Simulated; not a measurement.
`[F][Zn][BH][SiH3]` + silanol → `[SiH3]BO[SiH3]` + `[F][ZnH]` at 400 K and 1 bar (cleavage of the B–Zn bond).

Gas-phase electronic energies from the program, PBE0-D4/def2-TZVP geometries. CCSD(T)/CBS is the MP2 limit (def2-TZVPP, def2-QZVPP) plus CCSD(T) − MP2 in def2-TZVPP, frozen cores. Scalar relativity is left out up to krypton. Each species was taken in one conformer, which may not be the lowest.

| species | CCSD(T)/CBS energy (Eh) | H − E (kJ/mol) | S (J/(mol·K)) |
| --- | --- | --- | --- |
| `[F][Zn][BH][SiH3]` | -2194.43736 | 132.1 | 387.4 |
| `O[SiH3]` | -366.69042 | 120.0 | 276.4 |
| `[SiH3]BO[SiH3]` | -682.38605 | 210.5 | 396.3 |
| `[F][ZnH]` | -1878.79355 | 36.6 | 246.9 |

H − E and S are ideal-gas, rigid-rotor, harmonic terms from PBE0-D4/def2-TZVP, for one conformer and one mirror image of each species. 1 Eh = 2625.50 kJ/mol, R = 8.31446 J/(mol·K).

Task: By hand: ΔE, ΔH, ΔS and ΔG.

Result: ΔE = (-682.38605) + (-1878.79355) − (-2194.43736) − (-366.69042) = -0.05182 Eh = -136.1 kJ/mol. Δ(H − E) = 210.5 + 36.6 − 132.1 − 120.0 = -5.0, so ΔH = -141.1 kJ/mol. ΔS = 396.3 + 246.9 − 387.4 − 276.4 = -20.6 J/(mol·K). ΔG = -141.1 − 400 × (-20.6)/1000 = -132.9 kJ/mol.

Task: By hand: the equilibrium constant, and the temperature at which ΔG would vanish if ΔH and ΔS stayed fixed.

Result: log₁₀ K = −ΔG/(RT ln 10) = 17.4. ΔG = 0 at ΔH/ΔS = 6850 K, far beyond where these terms or the molecules hold.

ΔH outweighs TΔS. A doubt of 5 kJ/mol in ΔE shifts log₁₀ K by 0.7 here. Other conformers and mirror images would add mixing entropy, several J/(mol·K) or more a flexible species. Modes under 60 cm⁻¹, often nearly free rotors, make the harmonic entropy too high. These are equilibria of isolated gas molecules and say nothing of rates. Largest T1 diagnostic: 0.018 (customary marks: 0.02 for closed shells, 0.045 for open ones).

Wall-clock times of runs on species here (3 to 11 atoms): PBE0-D4/def2-TZVPP single point (4 runs), 0.81 to 4.3 s each on 2 to 4 threads; MP2/def2-QZVPP single point (2 runs), 4.3 to 32 s each on 2 threads; PBE0-D4/def2-TZVP relaxation (4 runs), 4.9 s to 2 min each on 2 to 4 threads; PBE0-D4/def2-TZVP vibrational analysis (4 runs), 9.5 s to 3.1 min each on 2 to 4 threads; CCSD(T)/def2-TZVPP single point (2 runs), 5.5 s to 9.7 min each on 2 threads. They ran on various AMD EPYC and Arm Neoverse processors (where recorded). Some hosts were shared with other jobs. The program was a development build.
